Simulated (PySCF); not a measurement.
## Finite-field polarisability of Cl⁺ (chlorine, charge +1)

[Ne] 3s2 3p4, high-spin 3P determinant. All numbers are calculated (PySCF 2.14, the non-relativistic Hamiltonian (point nucleus), in aug-cc-pV(Q+d)Z). Frozen: [Ne]. Energy changes in a uniform field (μhartree):

```csv
axis,F (au),HF,MP2,CCSD,CCSD(T)
x,0.0049,-101.688,-101.326,-100.837,-100.942
x,0.0098,-406.812,-405.374,-403.415,-403.836
y,0.0048,-100.843,-101.633,-101.322,-101.555
y,0.0096,-403.499,-406.670,-405.422,-406.357
```

By symmetry the remaining axis equals x.

Problem. Derive α along x at CCSD(T) from the two fields.

Solution. With ΔE = −αF²/2 − γF⁴/24, α = −(16 ΔE(F) − ΔE(2F))/(6F²) = 8.408 bohr³.

Problem. And the mean polarisability at each level?

Solution. The components xx, yy, zz at CCSD(T) are 8.408, 8.815, 8.408, the third axis being equal by symmetry to one of the two computed. Means: HF 8.564, MP2 8.567, CCSD 8.531, CCSD(T) 8.543 bohr³.
